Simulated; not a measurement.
Program: an electronic-structure code.

input.yaml

```yaml
crystal:
  lattice:
    - [0.0, 5.43, 5.43]
    - [5.43, 0.0, 5.43]
    - [5.43, 5.43, 0.0]
  atoms:
    - { symbol: Si, position: [-0.00125648, -0.00070021, 0.00246326] }
    - { symbol: Si, position: [0.12265273, 0.12320232, 0.13413602] }
    - { symbol: Si, position: [-0.00132137, -0.00077595, 0.51323441] }
    - { symbol: Si, position: [0.12108714, 0.12161767, 0.63549359] }
    - { symbol: Si, position: [-0.00742104, 0.49763192, 0.01196678] }
    - { symbol: Si, position: [0.12265305, 0.61981845, 0.13413503] }
    - { symbol: Si, position: [-0.00132062, 0.48867771, 0.51322929] }
    - { symbol: Si, position: [0.12232549, 0.61997143, 0.63754165] }
    - { symbol: Si, position: [0.49708381, -0.00687909, 0.01197312] }
    - { symbol: Si, position: [0.61927079, 0.12320311, 0.13413216] }
    - { symbol: Si, position: [0.48814365, -0.00077393, 0.51321537] }
    - { symbol: Si, position: [0.61943205, 0.12285215, 0.63754599] }
    - { symbol: Si, position: [0.49708369, 0.49763163, 0.01197576] }
    - { symbol: Si, position: [0.62079604, 0.6213391, 0.13633705] }
    - { symbol: Si, position: [0.49682311, 0.49735183, 0.50829027] }
    - { symbol: Si, position: [0.6194351, 0.61998289, 0.63754784] }
    - { symbol: Li, position: [0.87113469, 0.87168285, 0.38530961] }
magnetization:
  spin_polarized: true
basis:
  ecutwfc: 420.0
kpoints:
  mp_grid: { grid: [2, 2, 2] }
hamiltonian:
  xc: lda
scf:
  occupations: { method: gaussian, width: 0.05 }
  lower_state_search: "off"
  max_iter: 61
neb:
  images: 3
  f_tol: 0.05
  initial_path: idpp
  max_iterations: 8
  final_atoms:
    - { symbol: Si, position: [0.00568949, 0.00468285, 0.00205031] }
    - { symbol: Si, position: [0.12799396, 0.12713903, 0.13172701] }
    - { symbol: Si, position: [0.00399634, 0.00306027, 0.50356421] }
    - { symbol: Si, position: [0.12790925, 0.12704311, 0.62751221] }
    - { symbol: Si, position: [0.00553969, 0.50157852, 0.002043] }
    - { symbol: Si, position: [0.13704667, 0.62535818, 0.12590024] }
    - { symbol: Si, position: [0.00567019, 0.50156711, 0.50520086] }
    - { symbol: Si, position: [0.12800975, 0.6312254, 0.6276133] }
    - { symbol: Si, position: [0.50245381, 0.00459621, 0.0020532] }
    - { symbol: Si, position: [0.62632226, 0.13611839, 0.12586021] }
    - { symbol: Si, position: [0.50245676, 0.00471042, 0.50524767] }
    - { symbol: Si, position: [0.63215767, 0.12712812, 0.6275866] }
    - { symbol: Si, position: [0.50399931, 0.50309181, 0.0035739] }
    - { symbol: Si, position: [0.62631256, 0.62535988, 0.12586832] }
    - { symbol: Si, position: [0.50244993, 0.50158486, 0.50510064] }
    - { symbol: Si, position: [0.62634972, 0.62534566, 0.63661015] }
  order_check: true
```

Command:

```bash
$ dft run input.yaml --threads 2 --pin off --max-ram 5120MiB --backend cpu --events-out ev --progress --plain --runs-dir out
```

Task: What happens when this is run?

Result: The input was rejected before any iteration.

```
Error: invalid value for `neb.final_atoms`: lists 16 atoms but crystal.atoms has 17 — the final endpoint must contain the same atoms in the same order
```

Cost: the LDA path search behind this (17 atoms in its input) lasted 0.03 s of wall time on 2 threads of Intel Xeon Platinum 8259CL (Skylake/Cascade Lake). The host was shared with other jobs. The program was a development build.
